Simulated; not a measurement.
`B[CH2][SnH3]` + `N[SiH](O)[Si](N)(Cl)Cl` → `ClB[CH2][SnH3]` + `N[Si@H](Cl)[Si@@H](N)O`  (redistribution)

Isolated molecules relaxed with PBE0-D4/def2-TZVP; ΔE leaves out vibrations. CCSD(T)/CBS is the MP2 limit (def2-TZVPP, def2-QZVPP) plus CCSD(T) − MP2 in def2-TZVPP, frozen cores. DFT in def2-TZVPP. def2 core potentials past Kr. For Sn outer-core shells are correlated without core-valence functions, which leaves a few kJ/mol of doubt a bond. Each species was taken in one conformer, which may not be the lowest.

```
             level  ΔE (eV)
               PBE    -0.01
              PBE0     0.02
SCS-MP2/def2-TZVPP     0.03
    MP2/def2-QZVPP     0.07
```

Question: What does CCSD(T)/CBS give? (Estimate.)

Answer: the program gave: +0.06 eV. The listed levels differ from it by -0.07, -0.04, -0.03, 0.01 eV.

Largest T1 diagnostic among the species: 0.012.

The D4 term adds +0.05 eV with B3LYP and +0.03 eV with PBE0; it sums over pairs of atoms, weighted by their polarisabilities, and B3LYP, whose exchange is more repulsive, gets the larger term.

B3LYP here is the variant with VWN-RPA as its local correlation; programs differ in this.

CCSD(T)/CBS has its own doubt, a few kJ/mol and more with outer-core shells, so smaller differences from it don't rank the levels.

Wall times of runs on species here (10 to 13 atoms): PBE0-D4/def2-TZVPP single point (4 runs), 2.9 to 14 s each on 2 to 4 threads, plus one NVIDIA H100 GPU for 2 of the runs; PBE0-D4/def2-TZVP vibrational analysis, 2.5 min on 2 threads. They ran on AMD EPYC 7R13 or Arm Neoverse V1. The hosts and some GPUs were shared, and the program was a development build.
